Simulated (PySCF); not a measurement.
Predicted microwave data (PBE0/pcSseg-1 in PySCF (dipole) on a GFN2-xTB geometry, gas phase) for one isomer of C5H12O2Si:

- Rotational constants: A = 3118, B = 1099, C = 996.5 MHz
- Dipole components: |μa| = 0.06 D, |μb| = 0.46 D, |μc| = 0.19 D
- Inertial defect: -114.75 u·Å²
- κ: -0.90

Question: Which candidate fits, each taken in the one conformer that was computed?
A. `[CH3:1][O:2][C@@H:3]1[C@H:4]([SiH3:5])[C@@H:6]1[O:7][CH3:8]` with C1–O2–C3–C4 141°, C4–C6–O7–C8 82°
B. `[CH3:1][CH2:2][SiH:3]1[O:4][CH2:5][CH2:6][CH2:7][O:8]1` with C1–C2–Si3–O4 59°, C2–Si3–O4–C5 -146°, Si3–O4–C5–C6 46°, O4–C5–C6–C7 -61°, C5–C6–C7–O8 61°
C. `[CH3:1][CH2:2][O:3][C@@H:4]1[CH2:5][CH2:6][SiH2:7][O:8]1` with C1–C2–O3–C4 -177°, C2–O3–C4–C5 -178°, O3–C4–C5–C6 -79°, C4–C5–C6–Si7 -30°, C5–C6–Si7–O8 11°, C6–Si7–O8–C4 14°
D. `[CH3:1][O:2][SiH2:3][O:4][CH2:5][CH:6]1[CH2:7][CH2:8]1` with C1–O2–Si3–O4 -178°, O2–Si3–O4–C5 -179°, Si3–O4–C5–C6 86°, O4–C5–C6–C7 87°
E. `[CH3:1][O:2][SiH:3]([O:4][CH3:5])[CH:6]1[CH2:7][CH2:8]1` with C1–O2–Si3–O4 -52°, O2–Si3–O4–C5 -175°, O2–Si3–C6–C7 -59°
F. `[CH3:1][O:2][CH2:3][Si@H:4]1[CH2:5][CH2:6][O:7][CH2:8]1` with C1–O2–C3–Si4 177°, O2–C3–Si4–C5 -179°, C3–Si4–C5–C6 130°, Si4–C5–C6–O7 -38°, C5–C6–O7–C8 53°, C6–O7–C8–Si4 -38°

Answer: C. It is CCO[C@@H]1CC[SiH2]O1, a near-prolate asymmetric top, point group C1. The candidates at the same level (rigid rotor, commonest isotopes):

```csv
SMILES,A (MHz),B (MHz),C (MHz),μa (D),μb (D),μc (D),Δ (u·Å²),point group,rotor
CC[SiH]1OCCCO1,2773,1298,1187,1.47,0.00,0.66,-145.59,Cs,asymmetric top
CO[SiH](OC)C1CC1,1977,1365,909.6,0.70,0.83,0.23,-70.26,C1,asymmetric top
CCO[C@@H]1CC[SiH2]O1,3118,1099,996.5,0.06,0.46,0.19,-114.75,C1,near-prolate asymmetric top
COC[Si@H]1CCOC1,4162,833.7,765.0,1.23,1.51,0.48,-67.04,C1,near-prolate asymmetric top
CO[SiH2]OCC1CC1,5800,652.7,631.4,0.02,0.71,1.20,-61.01,C1,near-prolate asymmetric top
CO[C@@H]1[C@H]([SiH3])[C@@H]1OC,1872,1605,1147,0.66,1.62,1.07,-144.29,C1,asymmetric top
```

`COC[Si@H]1CCOC1` has A 33 % too high; `CC[SiH]1OCCCO1` has C 19 % too high; `CO[SiH2]OCC1CC1` has A 86 % too high; `CO[C@@H]1[C@H]([SiH3])[C@@H]1OC` has B 46 % too high; `CO[SiH](OC)C1CC1` has A 37 % too low. No structure here is proved a minimum.

Run times: 6 timed runs behind this (PBE0/pcSseg-1 NMR shielding; inputs of 20 atoms) needed 33 to 68 s of wall time each (median 59 s), on one thread of various Arm Neoverse and Intel Xeon processors. The hosts were shared, so the times are rough.
